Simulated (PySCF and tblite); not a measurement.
The numbers below are computed, except where a source is named.
System: C₅H₁₀N₂, numbered as in [H]/[N:7]=[CH:6]\[C:4](=[N:3]\[CH2:2][CH3:1])[CH3:5].

Geometries: GFN2-xTB; energies: revPBE/pcSseg-1 + D3(BJ); zero-point and thermal terms from GFN2-xTB harmonic modes (soft modes blended into free rotors). Rates follow Eyring's equation with the number of equivalent paths and no tunnelling. (PySCF 2.14 with density fitting, tblite 0.8.)

In real samples N–H and O–H hydrogens exchange between molecules, which also interchanges these forms.

**Question.** Estimate the barrier and the room-temperature rate of the planar inversion at N7 (torsion C4–C6–N7–H from 0° to -180°).

**Answer.** The electronic barrier is 31.4 kcal/mol and ΔG‡(298 K) 29.1 kcal/mol, over a Cs saddle with an imaginary mode of 1112i cm⁻¹ (GFN2-xTB). With 1 equivalent path, k is 2.7×10⁻⁹ s⁻¹, a mean lifetime of the start of 12 years against this motion. The end lies 6.1 kcal/mol above the start in free energy.

Run time: the run behind this (17 atoms in its input) took 5 min (wall time) on one thread of AMD EPYC, with a peak memory of 0.65 GiB. The host was shared with other jobs, which can slow a run.
